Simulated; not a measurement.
The numbers below are computed, except where a source is named.
Species: the radium ion Ra68+. Configuration: [Ar] 3d2. Code: a radial shooting solver on a logarithmic mesh with Libxc functionals. Model: non-relativistic Kohn-Sham, LDA (Slater exchange, Perdew-Wang correlation), spin-unpolarised, spherical densities, point nucleus; relativity is left out, which matters for an element this heavy. Some entries of the table are withheld. Estimate them.

orbital  occ.  eigenvalue (eV)  <1/r> (bohr^-1)  r(max) (bohr)
1s          2        -96792.07              (1)        0.01142
2s          2        -20827.00            20.86        0.06162
2p          6        -20344.56            20.86            (2)
3s          2        -8350.424              (3)         0.1614
3p          6        -8152.115            8.671         0.1507
3d          2        -7827.815            8.577         0.1161

Answer. 
(1) 1s <1/r> (bohr^-1): 87.41
(2) 2p r(max) (bohr): 0.04769
(3) 3s <1/r> (bohr^-1): 8.710

Timing: the run behind this took 0.05 s of wall time on one thread (processor not recorded).
